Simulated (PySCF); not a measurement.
## Vertical excitation energies

Species: C3H8OSSi2.
Bonds: C1–C2 (double), C2–C3, C3–O4 (double), C2–Si5, Si5–S6, S6–Si7. Hydrogens: H8, H9 on C1; H10 on C3; H11, H12 on Si5; H13, H14, H15 on Si7.

Method: TDDFT CAM-B3LYP/def2-SVPD, vertical, gas phase, core orbitals frozen in the response in PySCF 2.14.0, density-fitted response routines. One conformer (not necessarily the lowest) at the GFN2-xTB geometry, without solvent, vibrations or thermal averaging. Torsions of this conformer, `[CH2:1]=[C:2]([CH:3]=[O:4])[SiH2:5][S:6][SiH3:7]`: C1–C2–C3–O4 180°, C1–C2–Si5–S6 0°, C2–Si5–S6–Si7 180°.

```
state  E (eV)  ν̃ (cm⁻¹)       f  symmetry  main configurations (H = HOMO, L = LUMO)
   S1    3.87      31250  0.0006         –                               H-1→L (89%)
   S2    5.10      41100  0.0020        A′                                 H→L (98%)
   S3    5.96      48070  0.0000         –                  H-4→L (59%), H-6→L (26%)
   S4    6.09      49080   0.017        A″                               H→L+1 (91%)
   S5    6.24      50320   0.267        A′                               H-3→L (94%)
   S6    6.40      51620  0.0003         –                  H→L+3 (44%), H→L+2 (34%)
   S7    6.43      51890  0.0007         –                               H-2→L (87%)
   S8    6.60      53210  0.0006         –      H→L+4 (50%), H→L+2 (18%), H→L+3 (8%)
```

Triplets, Tamm–Dancoff:

```
state  E (eV)  λ (nm)  main configurations (H = HOMO, L = LUMO)
   T1    3.36   369.0                               H-1→L (85%)
   T2    3.65   339.9                               H-3→L (90%)
   T3    5.08   244.2                                 H→L (96%)
```

The lowest singlet comes at 320 nm (374 kJ/mol) in the ultraviolet; it is very weak; its leading configuration is HOMO-1→LUMO (89%). The most intense listed level is S5 at 6.24 eV (199 nm, f = 0.267), 2.36 eV above S1. Löwdin shares by element: HOMO sulfur 71%, silicon 18%; LUMO carbon 66%, oxygen 21%. Orbital energies (eV): HOMO-3 -10.02, HOMO-2 -9.97, HOMO-1 -9.37, HOMO -8.55, LUMO -1.11, LUMO+1 0.72, LUMO+2 1.05. Of the 8 states listed, 2 reach f = 0.01 and 2 stay under 0.0005. The oscillator strengths of these states sum to 0.288; summed over the whole spectrum of an exact calculation they would give the number of electrons, 78 (Thomas–Reiche–Kuhn). Symmetry labels in Cs follow from the direction of the transition dipole and are given only for states with f of 0.002 or more. The window holds the lowest 8 singlets.

The TDDFT CAM-B3LYP/def2-SVPD run behind this (15 atoms in its input) took 2.9 min on one thread of Intel Xeon at 2.5 GHz, with a peak memory of 1 GiB. The host was shared with other jobs, which can slow a run.
